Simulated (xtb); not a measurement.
The xtb input, for pyridinium with two more electrons removed (total charge +3), at a geometry not relaxed for this charge:
```
$ xtb mol.xyz --gfn 2 --chrg 3 --uhf 0 --json

# file mol.xyz
12

C      1.41504936    -0.01665054     0.02539966
C      0.72751000     1.19271376     0.01992081
C     -0.65278842     1.17994359    -0.00502080
N     -1.30896303     0.01540225    -0.02349544
C     -0.68012288    -1.16425955    -0.01890450
C      0.69949906    -1.20950502     0.00569351
H      2.49438439    -0.02935082     0.04477335
H      1.25634724     2.13261381     0.03481797
H     -1.23661585     2.08880967    -0.01034767
H     -2.32754940     0.02738771    -0.04177872
H     -1.28498279    -2.05913863    -0.03491417
H      1.20627489    -2.16159089     0.00938526
```

Problem. Predict the total energy from GFN2-xTB run with xtb.

Solution. -14.5252 Eh

Problem. Estimate the partial charges in atom order that GFN2-xTB returns for this input.

Solution. C1 0.12, C2 0.10, C3 0.12, N4 0.17, C5 0.12, C6 0.10, H7 0.39, H8 0.38, H9 0.36, H10 0.40, H11 0.36, H12 0.38

Problem. Predict the HOMO-LUMO gap from GFN2-xTB.

Solution. 0.00 eV. The two frontier orbitals are nearly degenerate, and xtb's electronic smearing puts about one electron in each (occupations 1.01 and 0.99). So the run doesn't describe a proper closed-shell singlet, and this gap is no excitation energy.
